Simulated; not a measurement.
Reactions of `[OH][Sc]([F])[F]`.

Program: an electronic-structure code. Geometries: PBE0-D4/def2-TZVP. ΔE: electronic, gas phase. CBS: MP2 limit from def2 TZ/QZ plus the TZ coupled-cluster correction, frozen cores. This one scheme is used for every species. DFT in def2-TZVPP. def2 core potentials past Kr. For I, Sc outer-core shells are correlated without core-valence functions, which leaves a few kJ/mol of doubt a bond. Scalar relativity is left out up to krypton. One conformer a species, not always the lowest.

| reaction | ωB97M-V (kcal/mol) | CCSD(T)/CBS(def2) (kcal/mol) |
| --- | --- | --- |
| `[OH][Sc]([F])[F]` + HCl → `[OH][Sc]([F])[Cl]` + H–F | 2.1 | 0.1 |
| `[OH][Sc]([F])[F]` + CH₄ → `[CH3][Sc]([F])[F]` + H₂O | 47.5 | 46.6 |
| `[OH][Sc]([F])[F]` + `N[SiH2]I` → `[NH2][Sc]([OH])[F]` + `F[SiH2]I` | 12.4 | 10.8 |
| `[OH][Sc]([F])[F]` + NH₃ → `[NH2][Sc]([OH])[F]` + H–F | 29.9 | 27.7 |
| `[OH][Sc]([F])[F]` + `O=C[SiH](O)CO` → `[OH][Sc]([OH])[F]` + `O=C[SiH](O)CF` | 14.0 | 12.7 |
| `[OH][Sc]([F])[F]` + H₂O → `[OH][Sc]([OH])[F]` + H–F | 13.5 | 11.5 |
| `[OH][Sc]([F])[F]` + CH₃OH → `C[O][Sc]([F])[F]` + H₂O | -1.3 | -2.6 |
| `[OH][Sc]([F])[F]` + H–F → `[F][Sc]([F])[F]` + H₂O | -12.5 | -10.7 |
| `[OH][Sc]([F])[F]` + HCl → `[F][Sc]([F])[Cl]` + H₂O | -9.7 | -9.9 |
| `[OH][Sc]([F])[F]` + `[CH3][Al]([SH])[Cl]` → `[F][Sc]([F])[Cl]` + `[CH3][Al]([OH])[SH]` | -2.5 | -2.2 |

Largest T1 diagnostic: 0.017, for `[F][Sc]([F])[F]`.

Wall times of runs on species here (2 to 12 atoms): PBE0-D4/def2-TZVPP single point (20 runs), 0.15 to 9.5 s each; PBE0-D4/def2-TZVP vibrational analysis (18 runs), 0.8 s to 2.7 min each. They ran on 2 to 4 threads of various AMD EPYC, Arm Neoverse and Intel Xeon processors (where recorded). Some hosts were shared, and the program was a development build.
